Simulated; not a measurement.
Consider the redistribution: `C[SiH2][BH][ZnH]` + `[CH3][Al]1[CH2][SiH2]1` → `C[SiH2][Al]1[CH2][SiH2]1` + `C[BH][ZnH]`.

Calculated with an electronic-structure code (gas phase, PBE0-D4/def2-TZVP geometries, no zero-point term in ΔE). CCSD(T)/CBS adds triple-zeta CCSD(T) − MP2 to the extrapolated MP2 energy (def2 sets, frozen cores). Functionals use def2-TZVPP. B3LYP here is the variant with VWN-RPA as its local correlation; programs differ in this. Scalar relativity is left out up to krypton. One conformer a species, not always the lowest.

```tsv
level	ΔE (kJ/mol)	difference from CCSD(T)/CBS
r2SCAN-D4	-23.6	-3.2
PBE0-D4	-27.3	-6.9
B3LYP-D4	-23.2	-2.8
ωB97X-V	-21.5	-1.1
ωB97M-V	-18.6	1.8
PBE	-29.7	-9.3
B3LYP	-25.0	-4.6
HF/def2-TZVPP	-21.8	-1.4
SCS-MP2/def2-TZVPP	-20.4	0.0
CCSD/def2-TZVPP	-21.0	-0.6
CCSD(T)/def2-TZVPP	-21.5	-1.1
HF/def2-QZVPP	-21.5	-1.1
SCS-MP2/def2-QZVPP	-19.6	0.8
HF/CBS(def2)	-21.5	-1.1
MP2/CBS(def2)	-18.7	1.7
CCSD/CBS(def2)	-19.9	0.5
CCSD(T)/CBS	-20.4	0
```

Largest T1 diagnostic among the species: 0.014.

Wall times of runs on species here (8 to 14 atoms): PBE0-D4/def2-TZVPP single point (4 runs), 3.1 to 7 s each; CCSD(T)/def2-TZVPP single point (2 runs), 8.8 to 15 min each. They ran on 2 to 4 threads of Arm Neoverse V1. The hosts were shared, and the program was a development build.
